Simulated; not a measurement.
Values are calculated unless marked as measured or tabulated.
All-electron atom: Lr16+ in [Hg] 5f7. Level of theory: Dirac Kohn-Sham, exchange-only PBE, spin-unpolarised, spherical densities, finite nucleus; open shells fill j = l - 1/2 first; Fermi nuclear charge, rms radius 5.95 fm (estimated from 0.836 A^(1/3) + 0.57 fm) (a radial shooting solver on a logarithmic mesh with Libxc functionals).

Radial electron density D(r) = 4 pi r^2 rho(r):

| r (bohr) | D(r) (e/bohr) |
|---|---|
| 0.001967 | 88.24 |
| 0.002603 | 112.3 |
| 0.003444 | 136.9 |
| 0.004521 | 157.6 |
| 0.005981 | 170.6 |
| 0.007914 | 171.2 |
| 0.01047 | 160.7 |
| 0.01385 | 149.2 |
| 0.01819 | 152.2 |
| 0.02406 | 176.3 |
| 0.03184 | 202.1 |
| 0.04212 | 197.7 |
| 0.05529 | 172.3 |
| 0.07316 | 176.1 |
| 0.0968 | 203.6 |
| 0.1281 | 177.2 |
| 0.1695 | 135.1 |
| 0.2224 | 151.0 |
| 0.2943 | 133.6 |
| 0.3894 | 72.25 |
| 0.5152 | 55.69 |
| 0.6817 | 47.51 |
| 0.8948 | 24.91 |
| 1.184 | 7.546 |
| 1.567 | 1.099 |
| 2.073 | 0.05088 |
| 2.743 | 0.0004668 |

D(r) has 4 maxima, at r = 0.00696, 0.0356, 0.101, 0.243 bohr, and minima at 0.0154, 0.0623, 0.175 bohr, inside which lie 2.16, 10.73, 30.23 electrons.

The run behind this took 0.16 s on one thread (processor not recorded).
